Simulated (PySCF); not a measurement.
## Nuclear repulsion and electron count by hand

System: CH₂ (SMILES [CH2]), triplet, geometry from GFN2-xTB. Level: MP2/def2-SVP (PySCF). Sums are taken with unrounded values, so a last digit can differ.

Coordinates (Å):

```
atom         x         y         z
----  --------  --------  --------
C1    -0.00087   0.10090   0.01170
H2    -0.97847  -0.31231  -0.02467
H3     0.98367  -0.29306  -0.04554
```

Question: Work out the nuclear repulsion energy and the numbers of alpha and beta electrons.

Answer: In atomic units each pair adds Z_i Z_j / r_ij, with r in bohr (1 bohr = 0.529177 Å).
| pair | r (Å) | r (bohr) | Z_i Z_j | term (Eh) |
|---|---|---|---|---|
| C1-H2 | 1.0620 | 2.0068 | 6 | 2.9898 |
| C1-H3 | 1.0620 | 2.0068 | 6 | 2.9898 |
| H2-H3 | 1.9623 | 3.7083 | 1 | 0.2697 |
The sum is 6.2492 Eh; PySCF gives 6.2492 Eh. The atomic numbers add up to 8, so at charge +0 there are 8 electrons; multiplicity 3 means 2 unpaired, so 5 alpha and 3 beta.
